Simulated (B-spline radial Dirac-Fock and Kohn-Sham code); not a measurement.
## The P-like isoelectronic sequence (15 electrons), Z = 86 to 98

Method: multi-electron Dirac-Fock with separately optimised hole states, Breit and Lamb-shift corrections added in first order. Computed with an atomic code on a B-spline grid. Binding energies in eV, tabulated ground configurations ([Ne] 3s2 3p3 throughout). The model has no electron correlation.

```
  ion        1s    2p3/2       3s  outermost level  NIST ionisation energy
Rn⁷¹⁺  104813.3  20730.4   9689.1      8964.9 (3p)               8710 ± 60
Fr⁷²⁺  107687.3  21277.1   9977.8      9219.7 (3p)               8950 ± 70
Ra⁷³⁺  110616.0  21831.3  10272.2      9478.7 (3p)               9200 ± 90
Ac⁷⁴⁺  113603.8  22392.9  10572.6      9742.0 (3p)               9440 ± 90
Th⁷⁵⁺  116643.1  22962.1  10878.8     10009.7 (3p)              9690 ± 100
Pa⁷⁶⁺  119749.3  23538.7  11191.5     10281.7 (3p)              9950 ± 110
 U⁷⁷⁺  122905.1  24123.0  11509.9     10558.2 (3p)             10200 ± 120
Np⁷⁸⁺  126135.4  24714.8  11835.4     10839.2 (3p)             10470 ± 120
Pu⁷⁹⁺         ?        ?        ?                ?                       ?
Am⁸⁰⁺  132766.4  25921.1  12505.3     11414.9 (3p)             11000 ± 150
Cm⁸¹⁺  136191.2  26535.7  12851.0     11709.8 (3p)             11270 ± 160
Bk⁸²⁺  139678.5  27157.9  13203.5     12009.5 (3p)             11550 ± 170
Cf⁸³⁺  143233.5  27787.8  13563.2     12314.0 (3p)             11820 ± 190
```

Q: Fill in the row of Pu⁷⁹⁺.

A: 1s 129414.9, 2p3/2 25314.2, 3s 12166.9, outermost 11124.8 (3p), NIST 10730 ± 140 eV.

NIST's values are for the lowest levels; a dash marks a value that is missing or belongs to another shell. Their kind here: theoretical. Where a p, d or f shell is open in either ion the computed value averages over both j values and all terms, while the table refers to the lowest levels; that difference holds spin-orbit splitting (largest in heavy or highly charged ions), term energies where several electrons share open shells, and correlation, and it can reach 10 % or more.
